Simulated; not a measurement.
CH$_{7}$FOSi$_{2}$, SMILES `C[Si](O)(F)[SiH3]`. Charge 0, multiplicity 1.

```
atom    x (Å)    y (Å)    z (Å)
  C1  -0.4375   1.5819  -0.5551
 Si2   0.1382  -0.1836  -0.5669
  O3   1.7467  -0.3070  -0.8607
  F4  -0.6694  -0.9104  -1.7523
 Si5  -0.2385  -1.3641   1.4205
  H6  -1.5134   1.6371  -0.3719
  H7  -0.2383   2.0618  -1.5181
  H8   0.0727   2.1522   0.2247
  H9   2.1205   0.1739  -1.6014
 H10  -1.6938  -1.3719   1.7335
 H11   0.4767  -0.7024   2.5455
 H12   0.2361  -2.7676   1.3023
```

Problem. List the harmonic frequencies (cm⁻¹, unscaled) at PBE0-D4/def2-TZVP. (An estimate is asked.)

Solution. The program gave: 82, 129, 138, 157, 203, 245, 262, 324, 440, 505, 511, 698, 750, 772, 828, 852, 901, 931, 939, 952, 1279, 1442, 1447, 2214, 2222, 2233, 3046, 3128, 3140, 3908.

Problem. Is this a minimum?

Solution. Yes, all 30 modes are real.

Problem. Give the ideal-gas thermochemistry at 298.15 K and 1 bar (rigid rotor, harmonic oscillator; point group C1, symmetry number 1).

Solution. Zero-point energy 207.4 kJ/mol; H(298) − E = 233.1 kJ/mol; entropy 378.2 J/(mol·K), of which translation 167.5, rotation 115.1, vibration 95.6; G(298) − E = 120.4 kJ/mol. Modes under 100 cm⁻¹ are hindered rotations or soft bends, so the harmonic entropy is rough.

Wall-clock times of runs on this molecule (12 atoms): PBE0-D4/def2-TZVP relaxation, 29 s; PBE0-D4/def2-TZVP vibrational analysis, 2.9 min. They ran on 4 threads of Arm Neoverse V1. The hosts were shared with other jobs. The program was a development build.
